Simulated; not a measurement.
A set of 12 reactions (ligand exchange), with CCSD(T)/CBS values in kJ/mol:

| reaction | ΔE |
| --- | --- |
| `C[CH](C)[GaH2]` + HBr → `[GaH2][Br]` + `CCC` | -166.2 |
| `[NH2][Zr]([OH])([F])[F]` + CH₃OH → `C[O][Zr]([NH2])([OH])[F]` + H–F | 36.1 |
| `C/C=N\[SiH2]Cl` + `C=CNC` → `C=CN(C)[SiH2]Cl` + `CC=N` | -28.3 |
| `S[SiH]1C[SiH2]1` + NH₃ → `N[SiH]1C[SiH2]1` + H₂S | 20.1 |
| `B[CH2][GeH2][F]` + NH₃ → `[NH2][GeH2][F]` + `BC` | -9.6 |
| `[CH3][In]([F])[O][SiH3]` + HCl → `[F][In]([Cl])[O][SiH3]` + CH₄ | -104.4 |
| `[CH3][Mg][N](C)C` + HBr → `[CH3][Mg][Br]` + `CNC` | -169.0 |
| `[F][Sn]([F])([F])[GeH3]` + H–F → `[F][Sn]([F])([F])[F]` + GeH₄ | 47.0 |
| `N[SiH2][Se][SiH3]` + `[AlH2][NH][SiH3]` → `[AlH2][N]([SiH3])[SiH3]` + `N[SiH2][SeH]` | 14.2 |
| `BCO[SiH3]` + `CCCO` → `BOCCC` + `CO[SiH3]` | -152.3 |
| `CS[SiH](N)F` + HCl → `CS[SiH](F)Cl` + NH₃ | -33.2 |
| `CC(Cl)BN` + `[SH][GeH3]` → `NB[S][GeH3]` + `CCCl` | -68.1 |

Program: an electronic-structure code. Geometries: PBE0-D4/def2-TZVP. ΔE: electronic, gas phase. CBS: MP2 limit from def2 TZ/QZ plus the TZ coupled-cluster correction, frozen cores. This one scheme is used for every species. Functionals use def2-TZVPP. B3LYP here is the variant with VWN-RPA as its local correlation; programs differ in this. Elements past krypton have def2 core potentials. For Br, Ga, Ge, In, Mg, Se, Sn, Zr outer-core shells are correlated without core-valence functions, which leaves a few kJ/mol of doubt a bond. Scalar relativity is left out up to krypton. One conformer a species, not always the lowest.

(1) Give the mean, mean absolute and largest difference (level minus CCSD(T)/CBS, kJ/mol) for: PBE-D4, B3LYP-D4, ωB97X-V, B2PLYP, PBE, PBE0, B3LYP, HF/def2-TZVPP, MP2/def2-TZVPP, SCS-MP2/def2-TZVPP, CCSD/def2-TZVPP, CCSD(T)/def2-TZVPP, HF/def2-QZVPP, SCS-MP2/def2-QZVPP. (An estimate is asked.)

The largest T1 diagnostic in the set is 0.017, for `[NH2][Zr]([OH])([F])[F]` (customary mark 0.02).

CCSD(T)/CBS is a level of theory with its own doubt, and the functionals carry their triple-zeta basis error, so these figures describe this set and don't rank the functionals.

Results:

(1) The program gave:
```json
{"level": "PBE-D4", "mean": "4.0", "mean absolute": "4.9", "largest": "12.2"}
{"level": "B3LYP-D4", "mean": "0.0", "mean absolute": "3.7", "largest": "10.9"}
{"level": "ωB97X-V", "mean": "-1.8", "mean absolute": "5.4", "largest": "12.6"}
{"level": "B2PLYP", "mean": "-2.1", "mean absolute": "5.0", "largest": "-11.4"}
{"level": "PBE", "mean": "3.3", "mean absolute": "5.3", "largest": "15.6"}
{"level": "PBE0", "mean": "0.8", "mean absolute": "6.2", "largest": "12.3"}
{"level": "B3LYP", "mean": "-1.0", "mean absolute": "6.6", "largest": "16.3"}
{"level": "HF/def2-TZVPP", "mean": "-11.1", "mean absolute": "16.3", "largest": "-38.1"}
{"level": "MP2/def2-TZVPP", "mean": "-1.3", "mean absolute": "2.2", "largest": "-5.0"}
{"level": "SCS-MP2/def2-TZVPP", "mean": "-2.8", "mean absolute": "3.1", "largest": "-8.9"}
{"level": "CCSD/def2-TZVPP", "mean": "-1.7", "mean absolute": "3.0", "largest": "-5.7"}
{"level": "CCSD(T)/def2-TZVPP", "mean": "-1.0", "mean absolute": "2.4", "largest": "-5.6"}
{"level": "HF/def2-QZVPP", "mean": "-11.5", "mean absolute": "16.9", "largest": "-37.4"}
{"level": "SCS-MP2/def2-QZVPP", "mean": "-2.5", "mean absolute": "2.6", "largest": "-8.1"}
```

Wall-clock times of runs on species here (2 to 14 atoms): PBE-D4/def2-TZVPP single point (43 runs), 0.2 to 9.1 s each on 2 to 4 threads, plus one NVIDIA H100 GPU for one of the runs; B3LYP-D4/def2-TZVPP single point (43 runs), 0.25 to 17 s each on 2 to 4 threads, plus one NVIDIA H100 GPU for one of the runs; wB97X-V/def2-TZVPP single point (43 runs), 0.4 to 22 s each on 2 to 4 threads, plus one NVIDIA H100 GPU for one of the runs; PBE0-D4/def2-TZVP relaxation (43 runs), 0.6 s to 2.7 min each on 2 to 4 threads, plus one NVIDIA H100 GPU for 3 of the runs; MP2/def2-QZVPP single point (33 runs), 5 to 33 s each on 2 to 4 threads, plus one NVIDIA H100 GPU for 3 of the runs; PBE0-D4/def2-TZVP vibrational analysis (37 runs), 1.2 s to 3.7 min each on 2 to 4 threads, plus one NVIDIA H100 GPU for 2 of the runs. They ran on various AMD EPYC, Arm Neoverse and Intel Xeon processors (where recorded). Some hosts and some GPUs were shared with other jobs. The program was a development build.
